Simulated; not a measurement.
A structure relaxed at PBE0-D4/def2-TZVP, charge 0, multiplicity 2:

```xyz
9

C     0.601    1.321    0.455
Si   -0.152   -0.304    0.116
O     1.011   -1.437    0.099
O    -0.942   -0.424   -1.311
F    -1.218   -0.577    1.273
H     0.203    2.005    1.197
H     1.474    1.676   -0.082
H     0.819   -2.260   -0.353
H    -1.797    0.001   -1.392
```

(1) Give its formula and SMILES.

(2) Summarise the bond lengths by kind.

## Answers

(1) CH4FO2Si, `[CH2][Si](O)(O)F`.

(2) 1 × C–Si 1.822 Å; 2 × C–H 1.085 Å; 2 × O–Si 1.623 to 1.635 Å; 1 × F–Si 1.597 Å; 2 × H–O 0.958 to 0.959 Å.

All numbers were calculated with an electronic-structure code.

Wall times of runs on this molecule (9 atoms): PBE0-D4/def2-TZVP relaxation, 44 s; PBE0-D4/def2-TZVP vibrational analysis, 1.8 min. They ran on 4 threads of Arm Neoverse V2. The hosts were shared, and the program was a development build.
